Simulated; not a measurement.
Reactions of C7H8O (`Cc1ccc(O)cc1`).

Calculated with an electronic-structure code (gas phase, PBE0-D4/def2-TZVP geometries, no zero-point term in ΔE). CBS: MP2 limit from def2 TZ/QZ plus the TZ coupled-cluster correction, frozen cores. This one scheme is used for every species, atoms too. For atomizations the MP2-based limit and the directly extrapolated one differ by several kJ/mol either way, and by 10 to 25 for some Ge, Se and Sn compounds, so smaller differences from it don't rank the levels. Functionals use def2-TZVPP. Open shells (•) are unrestricted, without spin–orbit coupling. Spin–orbit coupling would lower the free atoms: a little for C, O. For Mg outer-core shells are correlated without core-valence functions, so the limit isn't a true one: a few kJ/mol of doubt a bond, and 10 to 20 or more in all where bonds break to atoms. One conformer a species, not always the lowest.

```json
{"reaction": "`Cc1ccc(O)cc1` + H–F → `Cc1ccc(F)cc1` + H₂O", "PBE0-D4 (kcal/mol)": "2.4", "ωB97M-V (kcal/mol)": "1.2", "CCSD(T)/CBS(def2) (kcal/mol)": "2.5"}
{"reaction": "`Cc1ccc(O)cc1` → `COc1ccccc1`", "PBE0-D4 (kcal/mol)": "12.6", "ωB97M-V (kcal/mol)": "11.9", "CCSD(T)/CBS(def2) (kcal/mol)": "12.3"}
{"reaction": "`Cc1ccc(O)cc1` → `[CH2]` (triplet) + `Oc1ccccc1`", "PBE0-D4 (kcal/mol)": "105.4", "ωB97M-V (kcal/mol)": "106.2", "CCSD(T)/CBS(def2) (kcal/mol)": "105.7"}
{"reaction": "`Cc1ccc(O)cc1` + NH₃ → `Cc1ccc(N)cc1` + H₂O", "PBE0-D4 (kcal/mol)": "-3.5", "ωB97M-V (kcal/mol)": "-2.6", "CCSD(T)/CBS(def2) (kcal/mol)": "-3.9"}
{"reaction": "`Cc1ccc(O)cc1` + `CNCN` → `CNCNC` + `Oc1ccccc1`", "PBE0-D4 (kcal/mol)": "9.5", "ωB97M-V (kcal/mol)": "9.1", "CCSD(T)/CBS(def2) (kcal/mol)": "9.4"}
{"reaction": "`Cc1ccc(O)cc1` + H₂ → `Oc1ccccc1` + CH₄", "PBE0-D4 (kcal/mol)": "-14.5", "ωB97M-V (kcal/mol)": "-14.9", "CCSD(T)/CBS(def2) (kcal/mol)": "-14.5"}
{"reaction": "`Cc1ccc(O)cc1` → 7 C• + 8 H• + O•", "PBE0-D4 (kcal/mol)": "1795.3", "ωB97M-V (kcal/mol)": "1773.0", "CCSD(T)/CBS(def2) (kcal/mol)": "1763.5"}
{"reaction": "`Cc1ccc(O)cc1` + H₂O → `Oc1ccc(O)cc1` + CH₄", "PBE0-D4 (kcal/mol)": "5.1", "ωB97M-V (kcal/mol)": "5.2", "CCSD(T)/CBS(def2) (kcal/mol)": "7.7"}
{"reaction": "`Cc1ccc(O)cc1` + `[OH][Mg][OH]` → `C[O][Mg][OH]` + `Oc1ccccc1`", "PBE0-D4 (kcal/mol)": "15.4", "ωB97M-V (kcal/mol)": "15.3", "CCSD(T)/CBS(def2) (kcal/mol)": "15.9"}
{"reaction": "`Cc1ccc(O)cc1` → `Cc1ccccc1O`", "PBE0-D4 (kcal/mol)": "-1.0", "ωB97M-V (kcal/mol)": "-1.2", "CCSD(T)/CBS(def2) (kcal/mol)": "-1.2"}
```

Largest T1 diagnostic: 0.012, for `Oc1ccc(O)cc1`.

Wall-clock times of runs on species here (2 to 17 atoms): PBE0-D4/def2-TZVPP single point (17 runs), 0.05 to 12 s each on 2 to 4 threads, plus one NVIDIA H100 GPU for 7 of the runs; wB97M-V/def2-TZVPP single point (17 runs), 0.15 to 17 s each on 2 to 4 threads, plus one NVIDIA H100 GPU for 7 of the runs; CCSD(T)/def2-TZVPP single point (17 runs), 0.1 s to 8.4 min each on 2 to 4 threads, plus one NVIDIA H100 GPU for 8 of the runs; PBE0-D4/def2-TZVP vibrational analysis (15 runs), 0.15 s to 4.5 min each on 2 to 4 threads, plus one NVIDIA H100 GPU for 6 of the runs. They ran on various AMD EPYC, Arm Neoverse and Intel Xeon processors (where recorded). Some hosts and some GPUs were shared, so the times are rough. The program was a development build.
